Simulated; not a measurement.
`PN1C[SiH2]1` + `O[SiH2][SiH3]` → `O[SiH2][SiH2]P` + `C1N[SiH2]1`  (formal exchange of groups at a P–N bond)

Isolated molecules relaxed with PBE0-D4/def2-TZVP; ΔE leaves out vibrations. CCSD(T)/CBS adds triple-zeta CCSD(T) − MP2 to the extrapolated MP2 energy (def2 sets, frozen cores). Functionals use def2-TZVPP. Each species was taken in one conformer, which may not be the lowest.

```json
{"species": "`PN1C[SiH2]1`", "PBE0 energy (Eh)": "-726.96330"}
{"species": "`O[SiH2][SiH3]`", "PBE0 energy (Eh)": "-657.56922"}
{"species": "`O[SiH2][SiH2]P`", "PBE0 energy (Eh)": "-999.41898"}
{"species": "`C1N[SiH2]1`", "PBE0 energy (Eh)": "-385.12759"}
```

Work out ΔE.

ΔE = (-999.41898) + (-385.12759) − (-726.96330) − (-657.56922) = -0.01405 Eh = -36.9 kJ/mol. CCSD(T)/CBS gives -31.1 kJ/mol.

Largest T1 diagnostic among the species: 0.013.

In def2-TZVPP, CCSD(T) changes the Hartree–Fock value by −18.9 kJ/mol (the triples alone add −2.5 kJ/mol) and MP2 changes it by −16.1 kJ/mol.

Wall times of runs on species here (8 to 11 atoms): PBE0-D4/def2-TZVPP single point (4 runs), 1.1 to 4.3 s each on 2 to 4 threads; PBE0-D4/def2-TZVP vibrational analysis (3 runs), 72 s to 3.1 min each on 2 threads. They ran on various AMD EPYC and Arm Neoverse processors. The hosts were shared, and the program was a development build.
